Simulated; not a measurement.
The numbers below are computed, except where a source is named.
Sm4+, configuration [Kr] 4d10 4f4 5s2 5p5 5f1 (not the ground configuration).

Code: a radial shooting solver on a logarithmic mesh with Libxc functionals. Model: scalar-relativistic Kohn-Sham, AM05, spin-polarised, spherical densities, finite nucleus; open shells are filled with parallel spins first (spin-orbit coupling, left out, can overturn this in heavy ions); Fermi nuclear charge, rms radius 5.0819 fm.

Energy parts (eV):
total: -283403.49
kinetic: 302858.96
electron-nucleus: -686726.38
Hartree: 106620.84
exchange-correlation: -6156.92

Orbitals (lengths in bohr, moments of r in powers of bohr):
| orbital | occ. | eigenvalue (eV) | <r^4> |
|---|---|---|---|
| 1s up | 1 | -46689.43 | 1.320e-06 |
| 1s down | 1 | -46689.34 | 1.320e-06 |
| 2s up | 1 | -7681.416 | 0.0002126 |
| 2s down | 1 | -7681.316 | 0.0002126 |
| 2p up | 3 | -6861.189 | 0.0001575 |
| 2p down | 3 | -6861.082 | 0.0001575 |
| 3s up | 1 | -1731.644 | 0.008369 |
| 3s down | 1 | -1729.955 | 0.008346 |
| 3p up | 3 | -1475.195 | 0.008748 |
| 3p down | 3 | -1473.508 | 0.008720 |
| 3d up | 5 | -1127.142 | 0.007059 |
| 3d down | 5 | -1125.818 | 0.007025 |
| 4s up | 1 | -393.1658 | 0.2055 |
| 4s down | 1 | -389.3512 | 0.2054 |
| 4p up | 3 | -308.4634 | 0.2672 |
| 4p down | 3 | -304.6659 | 0.2672 |
| 4d up | 5 | -189.4660 | 0.4168 |
| 4d down | 5 | -185.6611 | 0.4181 |
| 4f up | 4 | -60.4827 | 1.592 |
| 4f down | 0 | -56.7355 | 1.705 |
| 5s up | 1 | -94.4213 | 5.471 |
| 5s down | 1 | -91.4916 | 5.647 |
| 5p up | 3 | -71.5472 | 8.989 |
| 5p down | 2 | -68.9794 | 9.348 |
| 5d up | 0 | -41.9645 | 26.15 |
| 5d down | 0 | -39.9859 | 27.68 |
| 5f up | 1 | -19.4803 | 235.6 |
| 6s up | 0 | -34.5179 | 111.2 |
| 6s down | 0 | -32.9842 | 117.8 |
| 6p up | 0 | -28.0881 | 188.5 |
| 6f up | 0 | -11.2751 | 2630 |

The highest occupied level is 5f up at -19.480 eV. The configuration is held as typed, so some empty levels lie below it. Summed over all electrons, <r^2> = 42.04 bohr^2, which gives a Langevin (diamagnetic) susceptibility term of -33.3 x 10^-6 cm^3/mol.

Cost: the run behind this needed 0.4 s of wall time on one thread (processor not recorded).
